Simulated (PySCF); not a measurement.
The aim was a calculation of BCl$_{3}$, singlet, geometry from GFN2-xTB with CASSCF(6,8)/6-31G* run with PySCF.

PySCF was given this input:
```python
from pyscf import gto, scf, mcscf
import numpy

mol = gto.Mole()
mol.atom = '''
    B    -0.00012924    0.00017465   -0.01065182
    Cl    0.02666439    1.72290836    0.02897049
    Cl    1.47887022   -0.88426276   -0.03139692
    Cl   -1.50549659   -0.83869697    0.00555932
'''
mol.basis = '6-31g*'
mol.verbose = 4
mol.build()

mf = scf.RHF(mol)
mf.kernel()
mc = mcscf.CASSCF(mf, 8, 6)
mc.fix_spin_(ss=0.0)
mc.max_cycle_macro = 1
mc.kernel()
occ = numpy.linalg.eigvalsh(mc.fcisolver.make_rdm1(mc.ci, mc.ncas, mc.nelecas))[::-1]
ss = mc.fcisolver.spin_square(mc.ci, mc.ncas, mc.nelecas)[0]
print('natural occupations', occ.round(4), ' <S^2>', round(ss, 4))
```

What the program printed (banner, timings and long lists left out):

```
max_cycle_macro = 1
max_cycle_micro = 4
conv_tol = 1e-07
conv_tol_grad = None
orbital rotation max_stepsize = 0.02
orbital rotation threshold for CI restart = 0.01
augmented hessian ah_max_cycle = 30
augmented hessian ah_conv_tol = 1e-12
augmented hessian ah_linear dependence = 1e-14
augmented hessian ah_level shift = 1e-08
augmented hessian ah_start_tol = 2.5
augmented hessian ah_start_cycle = 3
augmented hessian ah_grad_trust_region = 3
kf_trust_region = 3
kf_interval = 4
ci_response_space = 4
ci_grad_trust_region = 3
with_dep4 0
natorb = False
canonicalization = True
sorting_mo_energy = False
ao2mo_level = 2
internal_rotation = False
******** <class 'pyscf.fci.addons.SpinPenaltyFCISolver'> ********
max. cycles = 50
conv_tol = 1e-08
davidson only = True
linear dependence = 1e-12
level shift = 0.001
max iter space = 12
nroots = 1
pspace_size = 400
spin = None
CASCI E = -1403.25159970938  S^2 = 0.0000000
Set conv_tol_grad to 0.000316228
macro iter   1 ( 21 JK    4 micro), CASSCF E = -1403.25573084617  dE = -4.13113679e-03  S^2 = 0.0000000
               |grad[o]|=0.00795  |grad[c]|=0.00797  |ddm|=0.00511  |maxRot[o]|=0.283
1-step CASSCF not converged,   1 macro ( 21 JK   4 micro) steps
CASSCF canonicalization
Density matrix diagonal elements [1.99486751e+00 1.99486893e+00 1.99637063e+00 7.83319428e-03
 1.27524583e-03 2.33813025e-03 2.33906503e-03 1.07295550e-04]
CASSCF energy = -1403.25573084617
CASCI E = -1403.25573084617  E(CI) = -6.82073831428920  S^2 = 0.0000000
natural occupations [1.9964e+00 1.9949e+00 1.9949e+00 7.9000e-03 2.3000e-03 2.3000e-03
 1.3000e-03 1.0000e-04]  <S^2> 0.0
```

Task: Why isn't this the intended calculation, and what should change?

Result: max_cycle_macro is too small. The run doesn't converge: `1-step CASSCF not converged,   1 macro ( 21 JK   4 micro) steps`. Mend: leave the default.
```diff
 mc.fix_spin_(ss=0.0)
-mc.max_cycle_macro = 1
 mc.kernel()
```
The mended run converges to -1403.33918 Eh.
